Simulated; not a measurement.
A set of 12 reactions (redistribution), with CCSD(T)/CBS values in kJ/mol:

```
                                                                                   reaction      ΔE
                `N[Si]1([AlH2])CO1` + `F[Si](F)(F)F` → `N[Si]1(F)CO1` + `F[Si](F)(F)[AlH2]`    10.8
                      `FB(Cl)O[SiH3]` + `F[Si]1(Br)BC1` → `[SiH3]OB(Cl)Br` + `F[Si]1(F)BC1`    16.4
      `C[O][GeH]([NH2])[Cl]` + `C[SiH]1CSS1` → `C[O][Ge]([CH3])([NH2])[Cl]` + `C1[SiH2]SS1`    -1.1
`O=C([SiH3])[SiH](O)Cl` + `N[CH2][GeH2][OH]` → `[OH][GeH2][CH2][SiH](O)Cl` + `NC(=O)[SiH3]`  -176.0
                    `C[Si](F)(F)[GeH3]` + `CC[O][SnH3]` → `CCO[Si](C)(F)F` + `[GeH3][SnH3]`  -152.0
        `[NH2][SnH]([OH])[F]` + `ClCC1=C[SiH2]1` → `[OH][SnH]([F])[CH2]Cl` + `NC1=C[SiH2]1`    34.9
                                  `B[Se][AlH][CH3]` + `BOCF` → `B[Se]CF` + `B[O][AlH][CH3]`   -24.8
        `OC[SiH2]O[SiH3]` + `C[CH2][In]([F])[F]` → `CC[SiH2]O[SiH3]` + `O[CH2][In]([F])[F]`     8.6
                        `C[CH2][AlH][SeH]` + `NC#C[TeH]` → `C[CH2][AlH][TeH]` + `NC#C[SeH]`    22.8
                    `S[SiH2][GeH3]` + `CO[SiH2][SiH3]` → `CO[SiH2][GeH3]` + `[SiH3][SiH2]S`     0.6
      `F[Si](F)(Cl)[NH][GeH2][Cl]` + `CO[SiH3]` → `F[Si](F)(Cl)O[SiH3]` + `C[NH][GeH2][Cl]`   -71.1
                `C[CH]([AlH2])[GeH3]` + `[F][InH][F]` → `[F][InH][GeH3]` + `C[CH](F)[AlH2]`    96.8
```

Program: an electronic-structure code. Geometries: PBE0-D4/def2-TZVP. ΔE: electronic, gas phase. CBS: MP2 limit from def2 TZ/QZ plus the TZ coupled-cluster correction, frozen cores. This one scheme is used for every species. DFT in def2-TZVPP. B3LYP here is the variant with VWN-RPA as its local correlation; programs differ in this. def2 core potentials past Kr. For Br, Ge, In, Se, Sn, Te outer-core shells are correlated without core-valence functions, which leaves a few kJ/mol of doubt a bond. Scalar relativity is left out up to krypton. Each species was taken in one conformer, which may not be the lowest. Close contacts that the SMILES don't draw, and that count in the energies: S···Si 2.68 Å in `C[SiH]1CSS1`; S···Si 2.66 Å in `C1[SiH2]SS1`; H···Al 1.94 Å in `B[Se][AlH][CH3]`.

(1) Give the mean, mean absolute and largest difference (level minus CCSD(T)/CBS, kJ/mol) for: r2SCAN-D4, B3LYP-D4, ωB97M-V, B2PLYP, PBE, r2SCAN, B3LYP, MP2/def2-TZVPP, SCS-MP2/def2-TZVPP, CCSD/def2-TZVPP, HF/def2-QZVPP, MP2/def2-QZVPP, HF/CBS(def2), MP2/CBS(def2). (Best estimate.)

The largest T1 diagnostic in the set is 0.017, for `[F][InH][F]` (customary mark 0.02).

CCSD(T)/CBS is a level of theory with its own doubt, and the functionals carry their triple-zeta basis error, so these figures describe this set and don't rank the functionals.

Answers

(1) The program gave:
| level | mean | mean absolute | largest |
| --- | --- | --- | --- |
| r2SCAN-D4 | -3.8 | 6.4 | -16.2 |
| B3LYP-D4 | -4.8 | 7.0 | -20.5 |
| ωB97M-V | -2.6 | 5.0 | -13.2 |
| B2PLYP | -3.4 | 4.8 | -13.5 |
| PBE | -3.5 | 9.4 | -26.0 |
| r2SCAN | -3.9 | 6.3 | -15.8 |
| B3LYP | -5.5 | 8.0 | -28.9 |
| MP2/def2-TZVPP | -0.8 | 3.5 | -11.0 |
| SCS-MP2/def2-TZVPP | -0.3 | 2.2 | -9.2 |
| CCSD/def2-TZVPP | -0.9 | 2.8 | -6.8 |
| HF/def2-QZVPP | -2.8 | 9.8 | -23.7 |
| MP2/def2-QZVPP | -0.6 | 3.4 | 12.3 |
| HF/CBS(def2) | -2.8 | 9.8 | -23.9 |
| MP2/CBS(def2) | -0.6 | 3.1 | 12.7 |

Wall-clock times of runs on species here (4 to 15 atoms): PBE0-D4/def2-TZVPP single point (48 runs), 0.9 to 13 s each on 2 to 4 threads, plus one NVIDIA H100 GPU for 5 of the runs; r2SCAN-D4/def2-TZVPP single point (48 runs), 1.8 to 15 s each on 2 to 4 threads, plus one NVIDIA H100 GPU for 5 of the runs; wB97M-V/def2-TZVPP single point (48 runs), 3.5 to 31 s each on 2 to 4 threads, plus one NVIDIA H100 GPU for 5 of the runs; CCSD(T)/def2-QZVPP single point (2 runs), 11 to 17 s each on one NVIDIA H100 GPU, with 2 threads; PBE0-D4/def2-TZVP relaxation (48 runs), 5.5 s to 1.8 min each on 2 to 4 threads, plus one NVIDIA H100 GPU for 8 of the runs; PBE0-D4/def2-TZVP vibrational analysis (34 runs), 24 s to 4.4 min each on 2 to 4 threads, plus one NVIDIA H100 GPU for one of the runs. They ran on various AMD EPYC, Arm Neoverse and Intel Xeon processors (where recorded). Some hosts and some GPUs were shared, and the program was a development build.
